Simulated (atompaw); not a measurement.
# Cutoff test, Ag (Z = 47), PAW (atompaw)

```
Element                 : silver
Generator               : atompaw 4.2.0.5
Type                    : PAW
Functional              : PBEsol
Relativity              : scalar-relativistic
Frozen core             : [Ar] 3d10
Valence charge          : 19
Reference configuration : 4s2 4p6 4d10 5s0.5 5p0 (charge +0.5)
Partial waves           : 4s (bound): rc 1.10 bohr; 5s (bound): rc 1.55 bohr; 4p (bound): rc 1.60 bohr; 5p (bound, empty): rc 1.85 bohr; 4d (bound): rc 1.75 bohr; 4d channel at 0.1 Ry: rc 1.75 bohr
Local potential         : bessel scheme, radius 1.55 bohr
Core correction         : smooth core density matched at 1.10 bohr
Augmentation charge     : besselshape compensation charge, radius 1.70 bohr; PAW radius 1.85 bohr; waves and projectors: custom polynom gramschmidtortho
```

The pseudo-atom Hamiltonian at the reference potential is diagonalised in spherical Bessel functions j_l(qr) that vanish at 20 bohr, with q² up to the cutoff. All-electron valence levels (Ry): 4s -7.2689, 5s -0.5665, 4p -4.5907, 5p -0.2390, 4d -0.8365.

Q: How do the lowest levels (Ry) of each channel move with the cutoff, and are there ghosts?

A:

| cutoff (Ry) | s #1 | s #2 | s #3 | p #1 | p #2 | d #1 | f #1 | Σ f·Δε (mRy) |
| --- | --- | --- | --- | --- | --- | --- | --- | --- |
| 8 | -6.7147 | -0.4887 | -0.0833 | -1.5687 | -0.1523 | -0.0800 | 0.0354 | 26844.4 |
| 15 | -7.1931 | -0.5568 | -0.0922 | -4.1984 | -0.2353 | -0.4860 | 0.0354 | 6015.9 |
| 21 | -7.2180 | -0.5659 | -0.0934 | -4.5342 | -0.2387 | -0.7845 | 0.0354 | 961.3 |
| 35 | -7.2458 | -0.5663 | -0.0935 | -4.5882 | -0.2389 | -0.8345 | 0.0354 | 81.8 |
| 50 | -7.2669 | -0.5665 | -0.0935 | -4.5903 | -0.2389 | -0.8361 | 0.0354 | 10.9 |
| 70 | -7.2680 | -0.5665 | -0.0935 | -4.5906 | -0.2389 | -0.8364 | 0.0354 | 3.6 |
| 90 | -7.2686 | -0.5665 | -0.0935 | -4.5907 | -0.2389 | -0.8365 | 0.0354 | 1.0 |
| 120 | -7.2688 | -0.5665 | -0.0935 | -4.5907 | -0.2389 | -0.8365 | 0.0354 | 0.3 |
| 400 | -7.2689 | -0.5665 | -0.0935 | -4.5907 | -0.2389 | -0.8365 | 0.0354 | 0.0 |

Result: no extra level below or beside the all-electron valence levels (s, p, d, f tested); 10 mRy is reached at 55 Ry and 1 mRy at 100 Ry.

Timing: the atompaw run behind this took 2.9 s on one thread (processor not recorded).
